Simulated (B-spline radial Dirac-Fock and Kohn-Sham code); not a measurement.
## 2p3/2 emission of Ac²⁺

System: Ac²⁺, configuration 1s2 2s2 2p6 3s2 3p6 3d10 4s2 4p6 4d10 4f14 5s2 5p6 5d10 6s2 6p6 7s1.

The run's input, task.json:

```json
{"items": [{
  "Z": 89,
  "q": 2,
  "cfg": [[1, 0, 2], [2, 0, 2], [2, 1, 6], [3, 0, 2], [3, 1, 6], [3, 2, 10], [4, 0, 2], [4, 1, 6], [4, 2, 10], [4, 3, 14], [5, 0, 2], [5, 1, 6], [5, 2, 10], [6, 0, 2], [6, 1, 6], [7, 0, 1]],
  "A": 227,
  "rrms": 5.6697,
  "do": ["binding", "quiet", "decay"],
  "holes": ["K", "L1", "L2", "L3", "M1", "M2", "M3", "M4", "M5", "N1", "N2", "N3", "N4", "N5", "N6", "N7"]
}]}
```

Launch: `python xray_run.py task.json out`

Calculated with a radial finite-basis atomic code, using a relativistic independent-particle model: LDA orbitals of the hole state, radiative multipoles to third order, Auger rates from the Coulomb interaction with a continuum orbital, Dirac-Fock energies.

```
 line  multipole  energy (eV)  rate (s⁻¹)  share (%)
   Lℓ         E1      10860.9    2.02e+14       4.35
L3-M2         E2      11207.6    2.54e+12     0.0548
L3-M3         E2      11947.7    2.30e+12     0.0496
  Lα2         E1      12498.6    3.60e+14       7.75
  Lα1         E1      12649.1    3.16e+15       68.1
  Lβ6         E1      14594.2    5.15e+13       1.11
 Lβ15         E1      15189.5    7.03e+13       1.51
  Lβ2         E1      15225.0    6.41e+14       13.8
L3-N7         E2      15562.3    4.49e+12     0.0968
  Lβ7         E1      15591.8    1.28e+13      0.275
L3-O4         E1      15786.2    1.26e+13      0.271
  Lβ5         E1      15792.4    1.15e+14       2.48
L3-P1         E1            –    2.64e+12     0.0569
```

The listed lines hold 99.9 % of the radiative rate. A dash stands for an energy that rests on an unreliable hole state. The radiative width is 3.06 eV in the length form and 3.10 eV in the velocity form; the two differ because the transition energies are not eigenvalue differences of the potential that gave the orbitals.
